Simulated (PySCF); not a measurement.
An unknown gives this computed stick spectrum. Method: TDDFT B3LYP/def2-SVPD, vertical, gas phase, core orbitals frozen in the response in PySCF 2.14.0, density-fitted response routines. Geometries: GFN2-xTB, one conformer each.

```tsv
state	E (eV)	f
S1	3.71	0.0008
S2	4.69	0.0014
S3	5.35	0.0004
S4	5.71	0.330
S5	5.92	0.0007
S6	6.25	0.0084
S7	6.42	0.0014
S8	6.46	0.0007
```

Orbital energies (eV): HOMO-3 -9.29, HOMO-2 -8.90, HOMO-1 -8.52, HOMO -8.01, LUMO -3.03, LUMO+1 -0.60, LUMO+2 -0.17.

Question: Which structure fits? All have the formula C5H7NO2Si.
A. `C=C(C#N)C[SiH2]OC=O`
B. `O[Si@H]1OCc2cccn21`
C. `N#C[C@@H]1CO[SiH2]C(=O)C1`
D. `N#C[C@@H]1CO[SiH2]CC1=O`
E. `C(C([C@@H](C#N)O[SiH3])=O)=C`

Answer: E. Its S1 lies at 3.71 eV; the nearest of the others has S1 at 3.30 eV. S1 is HOMO→LUMO (93%). Löwdin shares by element: HOMO oxygen 39%, silicon 14%, hydrogen 10% or more (atoms not listed hold the other 37%); LUMO carbon 63% or more, oxygen 20% or more (atoms not listed hold the other 17%). At the same level the other candidates give, for their lowest levels:
- `N#C[C@@H]1CO[SiH2]CC1=O`: 4.33 eV (f 0.002); 6.03 eV (f 0.017); 6.39 eV (f 0.047); 6.62 eV (f 0.003); 6.84 eV (f 0.008); T1 3.82 eV; HOMO -7.71, LUMO -1.72 eV
- `O[Si@H]1OCc2cccn21`: 5.14 eV (f 0.002); 5.65 eV (f 0.002); 5.71 eV (f 0.004); 6.12 eV (f 0.136); 6.16 eV (f 0.025); T1 4.22 eV; HOMO -5.95, LUMO -0.15 eV
- `N#C[C@@H]1CO[SiH2]C(=O)C1`: 3.30 eV (f 0.001); 5.61 eV (f 0.007); 5.72 eV (f 0.012); 6.07 eV (f 0.007); 6.20 eV (f 0.006); T1 2.67 eV; HOMO -7.09, LUMO -2.13 eV
- `C=C(C#N)C[SiH2]OC=O`: 5.81 eV (f 0.001); 5.86 eV (f 0.242); 6.08 eV (f 0.014); 6.32 eV (f 0.005); 6.53 eV (f 0.002); T1 3.61 eV; HOMO -7.87, LUMO -1.93 eV

Conformer computed: `[CH2:1]=[CH:2][C:3](=[O:4])[C@@H:5]([C:6]#[N:7])[O:8][SiH3:9]`: C1–C2–C3–O4 -3°, C2–C3–C5–C6 59°, C3–C5–O8–Si9 -7°.
Triplets come from the Tamm–Dancoff approximation.

Run times: 5 timed runs behind this (TDDFT B3LYP/def2-SVPD; inputs of 16 atoms) took 37 s to 2.6 min of wall time each (median 62 s), on one thread of various Arm Neoverse and Intel Xeon processors. The hosts were shared, so the times are rough.
